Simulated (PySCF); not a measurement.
C2H4BFO2. Atoms are numbered in the order given.

```xyz
10

O      1.6502    -1.1590    -0.0457
C      0.3741    -0.7552     0.3435
C     -0.8265    -0.9731    -0.6104
O     -1.3009     0.3970    -0.4890
B     -0.2121     0.7248     0.2515
F      0.1031     1.9377     0.6539
H      2.0184    -0.5112    -0.6530
H      0.1633    -1.2143     1.3243
H     -0.5222    -1.1911    -1.6459
H     -1.6065    -1.6802    -0.2889
```
Charge 0, spin multiplicity 1.

Geometry optimised at PBE0-D3(BJ)/def2-SVP. The structure was generated by enumeration; whether it is a known compound was not checked. One conformer was computed; it need not be the lowest.

Method: PySCF with TDDFT-PBE/def2-SVPD.

Vertical excitations. Isolated molecule, no solvent.

```json
[
 {"state": "S1", "energy (eV)": "5.29", "λ (nm)": "234", "f": "0.006", "main pairs": "HOMO→LUMO 99 %"},
 {"state": "S2", "energy (eV)": "6.16", "λ (nm)": "201", "f": "0.002", "main pairs": "HOMO−1→LUMO 96 %"},
 {"state": "S3", "energy (eV)": "6.40", "λ (nm)": "194", "f": "0.021", "main pairs": "HOMO→LUMO+1 96 %"},
 {"state": "S4", "energy (eV)": "6.97", "λ (nm)": "178", "f": "0.004", "main pairs": "HOMO→LUMO+2 53 %, HOMO−2→LUMO 43 %"},
 {"state": "S5", "energy (eV)": "7.00", "λ (nm)": "177", "f": "0.014", "main pairs": "HOMO→LUMO+2 44 %, HOMO−2→LUMO 43 %"},
 {"state": "S6", "energy (eV)": "7.18", "λ (nm)": "173", "f": "0.023", "main pairs": "HOMO→LUMO+3 93 %"},
 {"state": "S7", "energy (eV)": "7.21", "λ (nm)": "172", "f": "0.023", "main pairs": "HOMO→LUMO+4 78 %, HOMO−1→LUMO+1 14 %"},
 {"state": "S8", "energy (eV)": "7.23", "λ (nm)": "171", "f": "0.018", "main pairs": "HOMO−1→LUMO+1 83 %"},
 {"state": "S9", "energy (eV)": "7.83", "λ (nm)": "158", "f": "0.011", "main pairs": "HOMO−1→LUMO+2 89 %"},
 {"state": "S10", "energy (eV)": "7.92", "λ (nm)": "157", "f": "0.012", "main pairs": "HOMO−2→LUMO+1 81 %"},
 {"state": "T1", "energy (eV)": "4.90", "λ (nm)": "253", "f": "0", "main pairs": "HOMO→LUMO 98 %"},
 {"state": "T2", "energy (eV)": "5.73", "λ (nm)": "216", "f": "0", "main pairs": "HOMO−1→LUMO 97 %"},
 {"state": "T3", "energy (eV)": "6.17", "λ (nm)": "201", "f": "0", "main pairs": "HOMO→LUMO+1 61 %, HOMO−2→LUMO 37 %"},
 {"state": "T4", "energy (eV)": "6.23", "λ (nm)": "199", "f": "0", "main pairs": "HOMO−2→LUMO 60 %, HOMO→LUMO+1 37 %"}
]
```
Triplets are in the Tamm–Dancoff approximation, which puts them higher than full response would, so one can lie above its singlet here.
